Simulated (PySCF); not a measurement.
Isomers of C4H9BN2, mass 96.086 u with the commonest isotopes. Method used: PBE0-D3(BJ)/def2-SVP geometry optimisation, gas phase (PySCF 2.14.0). One conformer each, none proved a minimum here; rigid rotors.

Task: Order these by rotational constant B, smallest first.
A. `[CH3:1][C:2]#[C:3][B:4]([NH2:5])[NH:6][CH3:7]` with C3–B4–N6–C7 -1°
B. `[CH2:1]=[CH:2][C@@H:3]1[CH2:4][NH:5][BH:6][NH:7]1` with C1–C2–C3–C4 -123°
C. `[CH2:1]=[CH:2][N:3]1[BH:4][NH:5][CH2:6][CH2:7]1` with C1–C2–N3–B4 179°
D. `C(B(N(C)C)N)#C`
E. `[CH2:1]=[C:2]([C:3]#[N:4])[CH2:5][BH2-:6][NH3+:7]` with C1–C2–C5–B6 -118°, C2–C5–B6–N7 -73°
F. `[CH2:1]=[CH:2][B@H-:3]([C:4]#[N:5])[NH2+:6][CH3:7]` with C1–C2–B3–C4 120°, C2–B3–N6–C7 -179°
G. `[CH2:1]=[CH:2][B:3]1[NH:4][CH2:5][CH2:6][NH:7]1` with C1–C2–B3–N4 -21°, C2–B3–N4–C5 -172°, B3–N4–C5–C6 -21°, N4–C5–C6–N7 25°, C5–C6–N7–B3 -21°

Result: A (1472 MHz), G (1782 MHz), B (1858 MHz), C (1933 MHz), D (2013 MHz), F (2075 MHz), E (2218 MHz).

Task: Order these by radius of gyration √(Σ m r²/M), largest first.
A. `[CH:1]#[C:2][B:3]([NH2:4])[NH:5][CH2:6][CH3:7]` with C2–B3–N5–C6 -3°, B3–N5–C6–C7 -108°
B. `[CH2:1]=[CH:2][N:3]1[BH:4][NH:5][CH2:6][CH2:7]1` with C1–C2–N3–B4 179°
C. `C#CB(N)N(C)C`
D. `[CH2:1]=[CH:2][B@H-:3]([C:4]#[N:5])[NH2+:6][CH3:7]` with C1–C2–B3–C4 120°, C2–B3–N6–C7 -179°
E. `[CH3:1][C:2]#[C:3][B:4]([NH2:5])[NH:6][CH3:7]` with C3–B4–N6–C7 -1°
F. `[CH2:1]=[CH:2][B:3]1[NH:4][CH2:5][CH2:6][NH:7]1` with C1–C2–B3–N4 -21°, C2–B3–N4–C5 -172°, B3–N4–C5–C6 -21°, N4–C5–C6–N7 25°, C5–C6–N7–B3 -21°
G. `[CH2:1]=[C:2]([C:3]#[N:4])[CH2:5][BH2-:6][NH3+:7]` with C1–C2–C5–B6 -118°, C2–C5–B6–N7 -73°

Result: E (2.229 Å), A (2.085 Å), D (2.029 Å), C (1.985 Å), G (1.945 Å), F (1.925 Å), B (1.861 Å).

Task: Order these by rotational constant A, smallest first.
A. `CN(C)B(N)C#C`
B. `[CH2:1]=[CH:2][C@@H:3]1[CH2:4][NH:5][BH:6][NH:7]1` with C1–C2–C3–C4 -123°
C. `[CH3:1][C:2]#[C:3][B:4]([NH2:5])[NH:6][CH3:7]` with C3–B4–N6–C7 -1°
D. `[CH2:1]=[C:2]([C:3]#[N:4])[CH2:5][BH2-:6][NH3+:7]` with C1–C2–C5–B6 -118°, C2–C5–B6–N7 -73°
E. `[CH2:1]=[CH:2][B@H-:3]([C:4]#[N:5])[NH2+:6][CH3:7]` with C1–C2–B3–C4 120°, C2–B3–N6–C7 -179°
F. `[CH2:1]=[CH:2][N:3]1[BH:4][NH:5][CH2:6][CH2:7]1` with C1–C2–N3–B4 179°

Result: E (2988 MHz), D (3379 MHz), C (3684 MHz), A (3860 MHz), B (6364 MHz), F (6787 MHz).

```tsv
SMILES	point group	Ia (u·Å²)	Ib (u·Å²)	Ic (u·Å²)	κ	μa (D)	μb (D)	μc (D)
C=C[B@H-](C#N)[NH2+]C	C1	169.16	243.58	378.38	-0.11	1.39	6.52	0.87
C=C(C#N)C[BH2-][NH3+]	C1	149.56	227.80	349.86	-0.20	1.92	0.57	0.98
C=CN1BNCC1	–	74.46	261.48	329.59	-0.85	2.12	0.91	0.04
CC#CB(N)NC	–	137.17	343.42	474.21	-0.69	0.53	0.40	0.04
C=C[C@@H]1CNBN1	C1	79.42	272.05	320.19	-0.88	0.63	0.82	0.25
C=CB1NCCN1	C1	78.79	283.56	349.54	-0.86	0.91	0.06	0.03
C#CB(N)NCC	C1	150.23	283.86	401.62	-0.50	0.29	1.47	0.05
C#CB(N)N(C)C	near Cs	130.93	251.04	375.39	-0.47	1.05	0.85	0.09
```

Cost: 8 timed runs behind this (PBE0-D3(BJ)/def2-SVP geometry optimisation; inputs of 16 atoms) took 38 s to 4.4 min of wall time each (median 65 s), on one thread of various AMD EPYC, Arm Neoverse and Intel Xeon processors. The hosts were shared, so the times are rough.
